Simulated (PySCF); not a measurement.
## Polarisability and C₆ of Ra+ (radium, charge +1)

[Rn] 7s1, 2S determinant. Calculation: PySCF 2.14, in aug-cc-pVTZ-X2C; scalar relativity by spin-free X2C-1e. Coupled (time-dependent) response in atomic units; α is the mean over directions.

| method | mean α (bohr³) | C₆ (like pair) | S(−4) |
| --- | --- | --- | --- |
| PBE | 107.3 | 1216 | 7706 |

S(−4) is the Cauchy moment in α(ω) = α(0) + S(−4) ω² + …

α(iu) at PBE:

```
u (hartree)  α(iu) (bohr³)
          0          107.3
     0.0500          91.30
      0.100          64.90
      0.200          34.76
      0.300          23.15
      0.500          14.15
      0.750          9.335
       1.00          6.683
       1.50          3.928
       2.00          2.607
       3.00          1.413
       5.00         0.6108
```

A single London oscillator, α(iu) = α/(1 + u²/ω²), gives C₆ = (3/4) ω α². Matching the computed C₆ needs ω = 4 × 1216 / (3 × 107.3²) = 0.141 hartree.

For an ion, C₆ is the dispersion term alone; charge-induced terms of lower order in 1/R come first.

Spin-orbit coupling, which splits the p, d and f shells strongly at this Z, is absent.
